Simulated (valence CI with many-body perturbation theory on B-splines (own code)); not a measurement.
## Fm LXII in brief

Calculated by relativistic CI+MBPT: three valence electrons over a frozen Dirac-Fock core [Kr], a basis of 7 s, 7 p, 8 d, 6 f, 4 g, 1 h functions for each j, with the one-electron correlation potential Σ1 (screened to all orders), the two-electron term Σ2, the three-electron term Σ3, Breit, model QED; selected single and double excitations, second order for the rest, scaled by the run's own slope (own B-spline code, finite nucleus).

No measured spectrum was set against this ion. As an estimate, large intervals hold to a few tenths of a per cent, small ones and those within an open d or f shell to about a per cent. The list stops below the first excitations out of the core. Only levels of the ground parity were solved; by the run's estimate the other parity begins above the list, which can be wrong where configurations are misplaced.

Levels are named by their leading jj configuration (3d3/2^4 stands for four electrons in 3d with j = 3/2), which in mixed levels can hold well under half, so a name can repeat and another be missing.

Rates and lifetimes use the calculated energies. Strong lines usually hold to 10 to 20 %, long lifetimes can be off by a factor of two.

Problem. What is the ground level?

Solution. (4d3/2^3) J=3/2, composition 43 % 4d³ ²D + 39 % 4d³ ⁴F + 13 % 4d³ ²P, g = 0.757.

Problem. What is the ionisation energy?

Solution. 4071.8 eV; NIST lists 4070 ± 12 eV (theoretical).

Problem. How well does LS coupling describe the low levels?

Solution. Among the lowest 16 levels the leading LS term, summed over configurations, holds 58 % on average. For single configurations the figures are 58 % in LS and 100 % in jj coupling. Terms mix most in the J = 3/2 level at 88.37 eV, where the leading one holds 38 %.

Time and hardware: the run behind this needed 39 s (wall time) on one thread of Arm Neoverse V1. The host was shared with other jobs.
